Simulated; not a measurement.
Ligand exchange: C2H6AlBr + CHF3S → C2H7AlS + CBrF3

Species: C2H6AlBr `C[CH2][AlH][Br]`, singlet; CHF3S (trifluoromethanethiol) `FC(F)(F)S`, singlet; C2H7AlS `C[CH2][AlH][SH]`, singlet; CBrF3 (bromofluoroform) `FC(F)(F)Br`, singlet. The partners trade Br for SH: Al–Br and C–SH bonds give way to Al–SH and C–Br.

Shapes, held fixed at every level: PBE0-D4/def2-TZVP. Flexible molecules stand in one conformer, not always the lowest. Programs: an electronic-structure code. The zero-point and thermal change to 298 K, harmonic and unscaled (PBE0-D4/def2-TZVP), is -1.3 kJ/mol.

Problem. Estimate ΔH(298 K) of this reaction.

Solution. The highest level, CCSD(T)/def2-TZVPP, gives ΔH(298 K) = +61.4 kJ/mol; the levels span +53.0 to +81.2. The column of differences is taken from that level and isn't an error. No measured value is set beside it here. Relativity is left out for Br unless named. Correlated rows may include outer-core shells of Br, which these sets cover unevenly.

```csv
level,kind,ΔH(298 K) (kJ/mol),less CCSD(T)/def2-TZVPP
HF/def2-SVP,Hartree–Fock,+81.2,+19.8
PBE-D4/def2-TZVPP,GGA,+53.0,-8.4
PBE0-D4/def2-TZVPP,global hybrid,+59.6,-1.8
wB97M-V/def2-TZVPP,range-separated hybrid,+64.1,+2.7
wB97X-V/def2-TZVPP,range-separated hybrid,+64.1,+2.7
MP2/def2-SVP,perturbation theory,+71.1,+9.7
CCSD(T)/def2-TZVPP,coupled cluster or CI,+61.4,0.0
```

Cost: 28 timed runs behind this (inputs of 5 to 11 atoms) needed 1.1 s to 6.4 min of wall time each (median 5.8 s), on 2 to 4 threads of Arm Neoverse V2 (where recorded). Of these: PBE-D4/def2-TZVPP single point (4 runs), 1.1 to 7 s each; PBE0-D4/def2-TZVP vibrational analysis (4 runs), 26 s to 6.4 min each. Each time covers all that its run computed. Some hosts were shared, so the times are rough. The program was a development build.
